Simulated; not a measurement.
One change: `C[S][Sn][F]` becomes `C[S][Sn][NH2]`.

PBE0-D4/def2-TZVP geometries, multiplicity 1. Each molecule was computed in one conformer, which needn't be the lowest.

Elements past krypton have def2 core potentials.

```tsv
property	`C[S][Sn][F]`
LUMO energy (ωB97M-V/def2-TZVPP) / eV	-0.71
LUMO energy (PBE/def2-TZVPP) / eV	-3.04
LUMO energy (PBE0/def2-TZVPP) / eV	-2.42
size of the dipole moment (B3LYP/def2-TZVPP) / D	1.21
ideal-gas entropy at 298 K and 1 bar (rigid rotor, harmonic PBE0-D4/def2-TZVP) / J/(mol·K)	344
HOMO–LUMO gap (PBE0/def2-TZVPP) / eV	4.76
```

Q: Give the same properties after the change, and the shifts. (Estimate.)

A: the program gave:
```csv
property,`C[S][Sn][NH2]`,shift
LUMO energy (ωB97M-V/def2-TZVPP) / eV,-0.01,0.70
LUMO energy (PBE/def2-TZVPP) / eV,-2.32,0.72
LUMO energy (PBE0/def2-TZVPP) / eV,-1.69,0.73
size of the dipole moment (B3LYP/def2-TZVPP) / D,2.20,0.99
"ideal-gas entropy at 298 K and 1 bar (rigid rotor, harmonic PBE0-D4/def2-TZVP) / J/(mol·K)",354,10
HOMO–LUMO gap (PBE0/def2-TZVPP) / eV,4.95,0.19
```

With PBE0 the HOMO rises by 0.54 eV and the LUMO rises by 0.73 eV, so the gap widens by about 0.19 eV. PBE moves the HOMO by 0.58 eV and ωB97M-V by 0.47 eV. The zero-point energy changes by 60.8 kJ/mol with +6 modes. Dipoles are sizes alone; their direction can turn.

B3LYP here is the variant with VWN-RPA as its local correlation; programs differ in this.

Wall times of runs on species here (7 to 9 atoms): PBE0-D4/def2-TZVPP single point (2 runs), 2.4 to 3.9 s each; B97M-V/def2-TZVPP single point (2 runs), 8 to 13 s each; PBE0-D4/def2-TZVP relaxation (2 runs), 25 to 37 s each; PBE0-D4/def2-TZVP vibrational analysis (2 runs), 1.8 to 2.3 min each. They ran on 2 to 4 threads of Arm Neoverse V2 (where recorded). Some hosts were shared, and the program was a development build.
